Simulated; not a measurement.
All-electron atom: Po14+ in [Xe] 4f14 5d2. Method: scalar-relativistic Kohn-Sham, BLYP, spin-polarised, spherical densities, finite nucleus; open shells are filled with parallel spins first (spin-orbit coupling, left out, can overturn this in heavy ions); Fermi nuclear charge, rms radius 5.5628 fm; computed with a radial shooting solver on a logarithmic mesh with Libxc functionals.

Unscreened Slater integrals over Kohn-Sham orbitals (cm^-1). They are taken over the spin-up orbitals. Empty in this configuration: 6s.

\begin{tabular}{lr}
integral & value \\ \hline
F0(5d,5d) & 200430 \\
F2(5d,5d) & 107790 \\
F4(5d,5d) & 74110 \\
F0(5d,5p) & 212810 \\
F2(5d,5p) & 112820 \\
G1(5d,5p) & 140460 \\
G3(5d,5p) & 89272 \\
F0(5d,5s) & 220700 \\
G2(5d,5s) & 100400 \\
F0(5d,4f) & 250830 \\
F2(5d,4f) & 71351 \\
F4(5d,4f) & 35520 \\
G1(5d,4f) & 22008 \\
G3(5d,4f) & 22641 \\
G5(5d,4f) & 18750 \\
F0(5d,6s) & 155450 \\
G2(5d,6s) & 28089 \\
F0(5p,5p) & 228820 \\
F2(5p,5p) & 124510 \\
F0(5p,5s) & 239490 \\
G1(5p,5s) & 161440 \\
F0(5p,4f) & 279560 \\
F2(5p,4f) & 90082 \\
G2(5p,4f) & 30604 \\
G4(5p,4f) & 27374 \\
F0(5p,6s) & 160210 \\
G1(5p,6s) & 16610 \\
F0(5s,5s) & 252580 \\
F0(5s,4f) & 302970 \\
G3(5s,4f) & 38138 \\
F0(5s,6s) & 163380 \\
G0(5s,6s) & 10726 \\
F0(4f,4f) & 471870 \\
F2(4f,4f) & 239710 \\
F4(4f,4f) & 153890 \\
F6(4f,4f) & 111770 \\
F0(4f,6s) & 177680 \\
G3(4f,6s) & 8547.6 \\
F0(6s,6s) & 135870 \\
\end{tabular}

Derived for the open shells (J is the average intra-shell exchange parameter used in DFT+U). 5d: Racah B = F2/49 - 5 F4/441 = 1360 cm^-1, C = 35 F4/441 = 5882 cm^-1, C/B = 4.33, F4/F2 = 0.688, J = (F2 + F4)/14 = 12990 cm^-1.

Timing: the run behind this needed 0.3 s of wall time on one thread (processor not recorded).
